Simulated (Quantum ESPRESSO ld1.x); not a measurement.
The run below uses ld1.x (Quantum ESPRESSO 7.5).

```
 &input
    zed=5.0,
    iswitch=1,
    rel=1,
    lsd=1,
    dft='PZ',
    config='1s1.5 2s2 2p1 3d0.5 3s0 3p0 4d0 4f0',
    verbosity='high',
    prefix='ld1',
    max_out_wfc=37,
    file_charge='ld1.rho',
 /
```

Command: `OMP_NUM_THREADS=1 ld1.x < ld1.in > ld1.out`

It prints (banner and zero overlaps left out):

```
     Program LD1 v.7.5 starts

     --------------------------- All-electron run ----------------------------

     scalar relativistic calculation

     atomic number is  5.00
     dft =PZ   lsd =1 sic =0 latt =0  beta=0.20 tr2=1.0E-14
     Exchange-correlation= PZ
                           (   1   1   0   0   0   0   0)
     mesh =1777 r(mesh) =  99.34137 a.u. xmin = -8.00 dx = 0.00800
     1 Ry =  13.60569312 eV, c = 137.03599908

     n l     nl                  e(Ry)          e(Ha)          e(eV)
     1 0     1S 1( 1.00)     -15.223721494      -7.611860747   -207.1292828
     2 0     2S 1( 1.00)      -1.136588945      -0.568294473    -15.4640804
     2 1     2P 1( 1.00)      -0.696600072      -0.348300036     -9.4777268
     3 2     3D 1( 0.50)      -0.034512988      -0.017256494     -0.4695731
     3 0     3S 1( 0.00)      -0.115482639      -0.057741320     -1.5712214
     3 1     3P 1( 0.00)      -0.070395601      -0.035197800     -0.9577809
     4 2     4D 1( 0.00)      -0.002517997      -0.001258998     -0.0342591
     4 3     4F 1( 0.00)      -0.008644577      -0.004322289     -0.1176155
     1 0     1S 2( 0.50)     -14.589431447      -7.294715724   -198.4993271
     2 0     2S 2( 1.00)      -1.012978069      -0.506489034    -13.7822687
     2 1     2P 2( 0.00)      -0.577630761      -0.288815380     -7.8590669
     3 2     3D 2( 0.00)      -0.025925671      -0.012962836     -0.3527367
     3 0     3S 2( 0.00)      -0.099900873      -0.049950436     -1.3592206
     3 1     3P 2( 0.00)      -0.057721902      -0.028860951     -0.7853465
     4 2     4D 2( 0.00)       0.000018535       0.000009267      0.0002522
     4 3     4F 2( 0.00)      -0.003768207      -0.001884104     -0.0512691

     final scf error:  6.9E-15 reached in  54 iterations

     Etot =     -41.796502 Ry,     -20.898251 Ha,    -568.670384 eV
     Total magnetization:    2.00 Bohr mag.

     Ekin =      41.509167 Ry,      20.754583 Ha,     564.760982 eV
     Encl =     -95.667957 Ry,     -47.833979 Ha,   -1301.628866 eV
     Eh   =      18.285327 Ry,       9.142663 Ha,     248.784542 eV
     Exc  =      -5.923038 Ry,      -2.961519 Ha,     -80.587043 eV

     normalization and overlap integrals

     s(1S/1S) =  1.000000  <r> =   0.3199  <r2> =    0.1383  r(max) =   0.2065
     s(1S/2S) = -0.000089
     s(1S/3S) = -0.000022
     s(2S/2S) =  1.000000  <r> =   1.7223  <r2> =    3.5463  r(max) =   1.3751
     s(2S/3S) = -0.000010
     s(2P/2P) =  1.000000  <r> =   1.7423  <r2> =    3.8359  r(max) =   1.2593
     s(2P/3P) = -0.000005
     s(3D/3D) =  1.000000  <r> =  15.2797  <r2> =  259.8679  r(max) =  14.1055
     s(3S/3S) =  1.000000  <r> =   7.4340  <r2> =   65.4504  r(max) =   5.7578
     s(3P/3P) =  1.000000  <r> =  10.5637  <r2> =  129.4781  r(max) =   9.1574
     s(4D/4D) =  1.000004  <r> =  28.4413  <r2> =  952.5189  r(max) =  27.8425
     s(4F/4F) =  1.000000  <r> =  20.9965  <r2> =  482.7612  r(max) =  18.8133
     s(1S/1S) =  1.000000  <r> =   0.3238  <r2> =    0.1419  r(max) =   0.2082
     s(1S/2S) = -0.000085
     s(1S/3S) = -0.000021
     s(2S/2S) =  1.000000  <r> =   1.7904  <r2> =    3.8433  r(max) =   1.4086
     s(2S/3S) = -0.000009
     s(2P/2P) =  1.000000  <r> =   1.8689  <r2> =    4.4406  r(max) =   1.3318
     s(2P/3P) = -0.000005
     s(3D/3D) =  1.000000  <r> =  16.3876  <r2> =  300.0791  r(max) =  15.0377
     s(3S/3S) =  1.000000  <r> =   7.7760  <r2> =   71.4720  r(max) =   6.0895
     s(3P/3P) =  1.000000  <r> =  11.2072  <r2> =  145.7124  r(max) =   9.6077
     s(4D/4D) =  1.000182  <r> =  35.5705  <r2> = 1533.9680  r(max) =  31.1421
     s(4F/4F) =  1.000000  <r> =  23.3803  <r2> =  604.4116  r(max) =  20.7089

     ------------------------ End of All-electron run ------------------------
```

Run on one thread of a shared host, so times are rough (Intel(R) Xeon(R) Processor @ 2.60GHz): 0.7 s of CPU time, 1.5 s wall, 54 iterations on 1777 mesh points.
